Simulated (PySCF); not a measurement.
H₂Al₂Br₄, singlet, geometry from GFN2-xTB (such geometries of metal compounds can be far from the true shape). Base run: PySCF with DF-HF/STO-3G.

Input for PySCF:
```python
from pyscf import gto, scf

mol = gto.M(
    atom='''
Al    1.338832   -0.003249    0.005121
Al   -1.338832    0.003249   -0.005121
H     0.002894    1.187589   -0.003176
Br    2.184071    0.000194    2.062683
Br    2.199759   -0.010831   -2.045915
H    -0.002894   -1.187589    0.003176
Br   -2.199759    0.010831    2.045915
Br   -2.184071   -0.000194   -2.062683
''',
    basis='sto-3g',
    charge=0,
    spin=0,
    verbose=4,
)

mf = scf.RHF(mol)
mf = mf.density_fit(auxbasis='def2-universal-jkfit')
mf.kernel()
```

The base run was repeated with changes; each row names its change, and settings that it needs were set with it.

```json
[
 {"change": "base", "basis functions": "92", "E (Eh)": "-10658.16494", "HOMO (eV)": "-8.70", "HOMO-LUMO gap (eV)": "13.90"},
 {"change": "basis = ANO-RCC-VDZP; relativity = none (without mf = mf.density_fit(auxbasis='def2-universal-jkfit'))", "basis functions": "154", "E (Eh)": "-10686.97959", "HOMO (eV)": "-11.79", "HOMO-LUMO gap (eV)": "13.09"},
 {"change": "basis = cc-pVDZ-DK; relativity = spin-free X2C; nucleus = Gaussian (with nucmod='G'; without mf = mf.density_fit(auxbasis='def2-universal-jkfit'))", "basis functions": "154", "E (Eh)": "-10903.42382", "HOMO (eV)": "-11.48", "HOMO-LUMO gap (eV)": "12.95"},
 {"change": "basis = ANO-RCC-VDZP; relativity = spin-free X2C; nucleus = Gaussian (with nucmod='G'; without mf = mf.density_fit(auxbasis='def2-universal-jkfit'))", "basis functions": "154", "E (Eh)": "-10903.88900", "HOMO (eV)": "-11.63", "HOMO-LUMO gap (eV)": "12.91"},
 {"change": "basis = x2c-SVPall; relativity = spin-free X2C (without mf = mf.density_fit(auxbasis='def2-universal-jkfit'))", "basis functions": "174", "E (Eh)": "-10901.97389", "HOMO (eV)": "-11.56", "HOMO-LUMO gap (eV)": "13.03"},
 {"change": "basis = x2c-SVPall; relativity = spin-free X2C; nucleus = Gaussian (with nucmod='G'; without mf = mf.density_fit(auxbasis='def2-universal-jkfit'))", "basis functions": "174", "E (Eh)": "-10901.90929", "HOMO (eV)": "-11.56", "HOMO-LUMO gap (eV)": "13.03"},
 {"change": "basis = x2c-SVPall; relativity = none (without mf = mf.density_fit(auxbasis='def2-universal-jkfit'))", "basis functions": "174", "E (Eh)": "-10715.70763", "HOMO (eV)": "-11.73", "HOMO-LUMO gap (eV)": "13.26"},
 {"change": "basis = cc-pVDZ-DK; relativity = spin-free X2C (without mf = mf.density_fit(auxbasis='def2-universal-jkfit'))", "basis functions": "154", "E (Eh)": "-10903.49707", "HOMO (eV)": "-11.48", "HOMO-LUMO gap (eV)": "12.95"},
 {"change": "basis = cc-pVDZ-DK; relativity = none (without mf = mf.density_fit(auxbasis='def2-universal-jkfit'))", "basis functions": "154", "E (Eh)": "-10695.67077", "HOMO (eV)": "-11.57", "HOMO-LUMO gap (eV)": "13.15"},
 {"change": "basis = ANO-RCC-VDZP; relativity = spin-free X2C (without mf = mf.density_fit(auxbasis='def2-universal-jkfit'))", "basis functions": "154", "E (Eh)": "-10903.97489", "HOMO (eV)": "-11.63", "HOMO-LUMO gap (eV)": "12.91"}
]
```

Totals shift with the method and basis; they matter in differences.

Basis sets contracted for a relativistic Hamiltonian are a mismatch without it, so the rows without relativity aren't non-relativistic limits. No row has spin-orbit coupling; sets with core potentials leave out the core electrons.
